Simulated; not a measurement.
Neutral darmstadtium, 110 electrons, occupied as [Rn] 5f14 6d9 7s1 (a chosen configuration; the ground configuration is not known). All-electron calculation, scalar-relativistic Kohn-Sham, LDA (Slater exchange, VWN5 correlation), spin-polarised, spherical densities, finite nucleus; open shells are filled with parallel spins first (spin-orbit coupling, left out, can overturn this in heavy ions); Fermi nuclear charge, rms radius 6.05 fm (estimated from 0.836 A^(1/3) + 0.57 fm); hard spherical wall at 10 bohr. Program: a radial shooting solver on a logarithmic mesh with Libxc functionals.

Unscreened Slater integrals over Kohn-Sham orbitals (cm^-1). They are taken over the spin-up orbitals. Empty in this configuration: 7p.

integral    value
F0(6d,6d)  102990
F2(6d,6d)   53179
F4(6d,6d)   35036
F0(6d,7s)   84644
G2(6d,7s)   31163
F0(6d,6p)  122220
F2(6d,6p)   57187
G1(6d,6p)   62500
G3(6d,6p)   39119
F0(6d,5f)  132000
F2(6d,5f)   36781
F4(6d,5f)   17886
G1(6d,5f)   12536
G3(6d,5f)   11068
G5(6d,5f)  8869.2
F0(6d,7p)   57820
F2(6d,7p)   18504
G1(6d,7p)   10873
G3(6d,7p)  7739.1
F0(7s,7s)   75353
F0(7s,6p)   92776
G1(7s,6p)  9865.5
F0(7s,5f)   96908
G3(7s,5f)  3717.0
F0(7s,7p)   55326
G1(7s,7p)   25520
F0(6p,6p)  160520
F2(6p,6p)   87797
F0(6p,5f)  188330
F2(6p,5f)   76297
G2(6p,5f)   37704
G4(6p,5f)   29843
F0(6p,7p)   59965
F2(6p,7p)   10892
G0(6p,7p)  1503.9
G2(6p,7p)  2054.6
F0(5f,5f)  263340
F2(5f,5f)  133910
F4(5f,5f)   89144
F6(5f,5f)   66194
F0(5f,7p)   61185
F2(5f,7p)  6023.0
G2(5f,7p)  1224.3
G4(5f,7p)  1099.4
F0(7p,7p)   46851
F2(7p,7p)   25140

Derived for the open shells (J is the average intra-shell exchange parameter used in DFT+U). 6d: Racah B = F2/49 - 5 F4/441 = 688.0 cm^-1, C = 35 F4/441 = 2781 cm^-1, C/B = 4.04, F4/F2 = 0.659, J = (F2 + F4)/14 = 6301 cm^-1.

Cost: the calculation behind this needed 0.48 s of wall time on one thread (processor not recorded).
